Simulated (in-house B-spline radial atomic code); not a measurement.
Rn⁶⁺. Computed with a B-spline radial atomic code. Model: all-electron spherical atom, spin shells full or empty, radial basis limit, no spin-orbit coupling, Breit or QED, empty-state partial waves extrapolated as (l+1/2)^-4, RPA, G0W0 and static COHSEX of the highest shell as one setting changes (uncorrelated shells keep exact exchange).

Without the two-electron picture change, core correlation of heavy ions comes too large.

Given: element Rn; charge 6; filled core Xe; hamiltonian one-electron scalar X2C; mean-field start PBE0; highest l of empty states 9; nuclear rms radius 5.6915 fm; highest mean-field shell 6s.

Shell: 4f 7 7, 5d 5 5, 6s 1 1 (electrons up and down).

```csv
lowest nl shells left uncorrelated,RPA correlation energy (hartree),G0W0 level (eV),G0W0 minus most complete (meV),COHSEX level (eV),removal by RPA minus most complete (meV)
0,-7.2602,-91.271,0,-93.434,0
1,-6.9989,-91.27,0.2,-93.434,-0.1
2,-6.7798,-91.272,-1.4,-93.438,1.7
3,-6.1477,-91.27,0.5,-93.434,0.4
4,-5.946,-91.277,-6.5,-93.45,7.5
5,-5.3191,-91.275,-4.2,-93.448,5.9
6,-4.2727,-91.258,12.5,-93.419,-5.6
7,-4.0857,-91.293,-22,-93.496,26.7
8,?,?,?,?,?
9,?,?,?,?,?
10,-1.1934,-91.045,226.1,-93.128,-180.7
11,-1.0639,-91.1,170.5,-93.237,-129.8
12,-0.6731,-91.013,257.7,-93.109,-249.4
13,-0.054407,-89.722,1549.2,-91.1,-1776.6
```

Problem. What follows for lowest nl shells left uncorrelated = 9?

Solution. RPA correlation energy -2.5582 hartree; G0W0 level -91.245 eV; G0W0 minus most complete 25.3 meV; COHSEX level -93.431 eV; removal by RPA minus most complete -35.7 meV.

Problem. What follows for lowest nl shells left uncorrelated = 8?

Solution. RPA correlation energy -3.5192 hartree; G0W0 level -91.293 eV; G0W0 minus most complete -22.4 meV; COHSEX level -93.505 eV; removal by RPA minus most complete 22.5 meV.

Cost: 14 timed runs behind this took 3.6 to 24 s of wall time each (median 14 s), on one thread of Arm Neoverse N1. The hosts were shared with other jobs, which can slow a run.
